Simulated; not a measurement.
trans-[Ni(NH3)2(en)2]2+ (C₄H₂₂N₆Ni²⁺). Total charge 2; triplet. Geometry PBE-D4/def2-SVP, basis def2-TZVP.

```csv
run,HOMO (eV),LUMO (eV)
A,-11.88,-10.03
B,-12.66,-9.40
C,-12.01,-10.12
D,-14.23,-7.91
```

Single mean-field runs in def2-TZVP are fitted with def2-universal-jkfit. Another isomer (triplet) lies 0.04 eV lower at PBE0-D4/def2-TZVP; other spin states weren't run for this one.

HOMO and LUMO are taken over both spins.

**Question.** The runs used BLYP, PBE, PBE0, r2SCAN. Estimate which is which.

**Answer.** A BLYP (0 % exact exchange); B r2SCAN (0 % exact exchange); C PBE (0 % exact exchange); D PBE0 (25 % exact exchange). Exact exchange lowers occupied and raises empty levels; among semilocal functionals meta-GGAs tend to open the gap a little, and such runs are hard to tell apart. The gap grows from 1.85 eV (BLYP) to 6.32 eV (PBE0).

Time and hardware: 4 timed runs behind this (inputs of 33 atoms) took 3.5 to 4.8 s of wall time each, on one NVIDIA H100 GPU, with 2 threads of AMD EPYC 7R13. The hosts and some GPUs were shared, so the times are rough. The program was a development build.
